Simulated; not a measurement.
Isolated molecules relaxed with PBE0-D4/def2-TZVP; ΔE leaves out vibrations. CCSD(T)/CBS is the MP2 limit (def2-TZVPP, def2-QZVPP) plus CCSD(T) − MP2 in def2-TZVPP, frozen cores. This one scheme is used for every species. Functionals use def2-TZVPP. B3LYP here is the variant with VWN-RPA as its local correlation; programs differ in this. HSE06 is defined as in plane-wave codes.

Reaction (hydrogenolysis of a C–Si bond): `COC#C[SiH3]` + H₂ → `C#COC` + SiH₄

| level | ΔE (kJ/mol) | difference from CCSD(T)/CBS |
| --- | --- | --- |
| LDA (SPW92) | 24.3 | -1.7 |
| PBE-D4 | 28.5 | 2.5 |
| revPBE-D4 | 32.1 | 6.1 |
| BLYP-D4 | 28.0 | 2.0 |
| r2SCAN-D4 | 31.8 | 5.8 |
| B97M-V | 27.6 | 1.6 |
| PBE0-D4 | 25.1 | -0.9 |
| B3LYP-D4 | 24.7 | -1.3 |
| r2SCANh-D4 | 30.0 | 4.0 |
| r2SCAN0-D4 | 27.4 | 1.4 |
| HSE06-D4 | 25.3 | -0.7 |
| BHLYP-D4 | 21.0 | -5.0 |
| CAM-B3LYP-D4 | 19.5 | -6.5 |
| ωB97X-V | 21.3 | -4.7 |
| B2PLYP | 23.0 | -3.0 |
| PBE-QIDH | 25.2 | -0.8 |
| PBE | 24.2 | -1.8 |
| revPBE | 23.6 | -2.4 |
| BLYP | 19.7 | -6.3 |
| r2SCAN | 30.5 | 4.5 |
| PBE0 | 21.3 | -4.7 |
| B3LYP | 18.0 | -8.0 |
| r2SCANh | 28.6 | 2.6 |
| r2SCAN0 | 25.8 | -0.2 |
| CAM-B3LYP | 15.5 | -10.5 |
| LC-ωPBE | 17.0 | -9.0 |
| HF/def2-SVP | 1.4 | -24.6 |
| MP2/def2-SVP | 21.0 | -5.0 |
| CCSD/def2-SVP | 8.9 | -17.1 |
| CCSD(T)/def2-SVP | 13.0 | -13.0 |
| HF/def2-TZVPP | 7.4 | -18.6 |
| MP2/def2-TZVPP | 32.3 | 6.3 |
| SCS-MP2/def2-TZVPP | 26.7 | 0.7 |
| CCSD/def2-TZVPP | 18.7 | -7.3 |
| CCSD(T)/def2-TZVPP | 23.5 | -2.5 |
| MP2/def2-QZVPP | 33.8 | 7.8 |
| SCS-MP2/def2-QZVPP | 28.1 | 2.1 |
| HF/CBS(def2) | 7.7 | -18.3 |
| MP2/CBS(def2) | 34.8 | 8.8 |
| CCSD/CBS(def2) | 21.2 | -4.8 |
| CCSD(T)/CBS | 26.0 | 0 |

Largest T1 diagnostic among the species: 0.013.

From BLYP to BHLYP (50 % exact exchange), in def2-TZVPP and without D4, ΔE moves by −4.7 kJ/mol. Leaving LDA and LC-ωPBE aside and taking each functional with its dispersion term where it has one, the values spread over 12.6 kJ/mol, from CAM-B3LYP-D4 to revPBE-D4. In def2-TZVPP, CCSD(T) changes the Hartree–Fock value by +16.1 kJ/mol (the triples alone add +4.8 kJ/mol) and MP2 changes it by +24.8 kJ/mol.

CCSD(T)/CBS has its own doubt, a few kJ/mol and more with outer-core shells, so smaller differences from it don't rank the levels.

Wall times of runs on species here (2 to 11 atoms): PBE-D4/def2-TZVPP single point (4 runs), 0.1 to 5.5 s each; BHLYP-D4/def2-TZVPP single point (4 runs), 0.1 to 5.5 s each; CCSD(T)/def2-SVP single point (4 runs), 0.1 to 6.5 s each; LC-wPBE/def2-TZVPP single point (2 runs), 2.6 to 5.5 s each; PBE0-D4/def2-TZVP vibrational analysis (3 runs), 0.15 s to 2.4 min each; CCSD(T)/def2-TZVPP single point (4 runs), 0.1 s to 2.1 min each. They ran on 2 to 4 threads of Arm Neoverse V2 (where recorded). Some hosts were shared, and the program was a development build.
